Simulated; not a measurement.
Reactions of `[CH3][AlH][N]([SiH3])[SiH3]`.

Isolated molecules relaxed with PBE0-D4/def2-TZVP; ΔE leaves out vibrations. CCSD(T)/CBS is the MP2 limit (def2-TZVPP, def2-QZVPP) plus CCSD(T) − MP2 in def2-TZVPP, frozen cores. This one scheme is used for every species. def2 core potentials past Kr. For Mo, W outer-core shells are correlated without core-valence functions, which leaves a few kJ/mol of doubt a bond. One conformer a species, not always the lowest. Close contacts that the SMILES don't draw, and that count in the energies: S···Al 2.54 Å in `[AlH2][O]CS`; S···Al 2.56 Å in `[CH3][AlH][O]CS`.

Task: Order these by ΔE at CCSD(T)/CBS, lowest first. (Best estimate.)
A. `[CH3][AlH][N]([SiH3])[SiH3]` + `[NH2][Mo](=[S])(=[S])[Cl]` → `[NH2][AlH][N]([SiH3])[SiH3]` + `[CH3][Mo](=[S])(=[S])[Cl]`
B. `[CH3][AlH][N]([SiH3])[SiH3]` + `NBO` → `[CH3][AlH][BH]O` + `NN([SiH3])[SiH3]`
C. `[CH3][AlH][N]([SiH3])[SiH3]` + `BO` → `B[O][AlH][CH3]` + `[SiH3]N[SiH3]`
D. `[CH3][AlH][N]([SiH3])[SiH3]` + `[NH2][W]([OH])(=[S])=[S]` → `C[O][W]([NH2])(=[S])=[S]` + `[AlH2][N]([SiH3])[SiH3]`
E. `[CH3][AlH][N]([SiH3])[SiH3]` + `O[SiH2][SiH3]` → `[CH3][AlH][O][SiH2][SiH3]` + `[SiH3]N[SiH3]`
F. `[CH3][AlH][N]([SiH3])[SiH3]` + `[AlH2][O]CS` → `[CH3][AlH][O]CS` + `[AlH2][N]([SiH3])[SiH3]`

Result: E (-58.0 kJ/mol), C (-31.5 kJ/mol), A (-13.2 kJ/mol), F (+1.3 kJ/mol), D (+89.9 kJ/mol), B (+460.6 kJ/mol).

Largest T1 diagnostic: 0.025, for `[CH3][Mo](=[S])(=[S])[Cl]`, so its coupled-cluster energy is less sure.

Wall times of runs on species here (5 to 15 atoms): PBE0-D4/def2-TZVPP single point (17 runs), 0.65 to 7.5 s each on 2 to 8 threads, plus one NVIDIA H100 GPU for one of the runs; PBE0-D4/def2-TZVP vibrational analysis (14 runs), 13 s to 3.9 min each on 2 to 8 threads. They ran on various AMD EPYC, Arm Neoverse and Intel Xeon processors (where recorded). Some hosts and some GPUs were shared, and the program was a development build.
